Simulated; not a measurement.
Pu67+, 27 electrons, occupied as [Ar] 3d8 4f1 (not the ground configuration).

Method: scalar-relativistic Kohn-Sham, LDA (Slater exchange, Perdew-Zunger correlation), spin-polarised, spherical densities, finite nucleus; open shells are filled with parallel spins first (spin-orbit coupling, left out, can overturn this in heavy ions); Fermi nuclear charge, rms radius 5.8948 fm; computed with a radial shooting solver on a logarithmic mesh with Libxc functionals.

Energy parts (Ry):
| part | energy |
|---|---|
| total | -50276.1695 |
| kinetic | 60928.5540 |
| electron-nucleus | -117526.5929 |
| Hartree | 6915.4635 |
| exchange-correlation | -593.5941 |

Orbitals (lengths in bohr, moments of r in powers of bohr; <r^-3> diverges for s and p1/2; r(max) is where P^2 peaks):
orbital  occ.  eigenvalue (Ry)  <r^-3>       <r^4>      <r^2>    r(max)
1s up       1        -9316.569       -   1.749e-07  0.0002466  0.007824
1s down     1        -9316.541       -   1.749e-07  0.0002466  0.007824
2s up       1        -2027.551       -  0.00002333   0.003649   0.04669
2s down     1        -2026.725       -  0.00002331   0.003647   0.04668
2p up       3        -1732.875   52440  0.00002150   0.003286   0.04007
2p down     3        -1732.148   52480  0.00002147   0.003284   0.04006
3s up       1        -741.4069       -   0.0007392    0.02228    0.1305
3s down     1        -740.1873       -   0.0007395    0.02229    0.1305
3p up       3        -658.4881   13770   0.0008562    0.02361    0.1329
3p down     3        -657.2852   13760   0.0008565    0.02362    0.1329
3d up       5        -594.0145    1522   0.0006214    0.01921    0.1077
3d down     3        -592.6654    1522   0.0006222    0.01922    0.1077
4f up       1        -297.1893   151.4    0.007167    0.06912    0.2192
4f down     0        -296.0222   151.2    0.007188    0.06919    0.2192

The highest occupied level is 4f up at -4043.5 eV. The spin density at the nucleus is -263.5 e/bohr^3 (1s -36.2, 2s -323.4, 3s 96.1).

Time and hardware: the run behind this took 0.2 s (wall time) on one thread (processor not recorded).
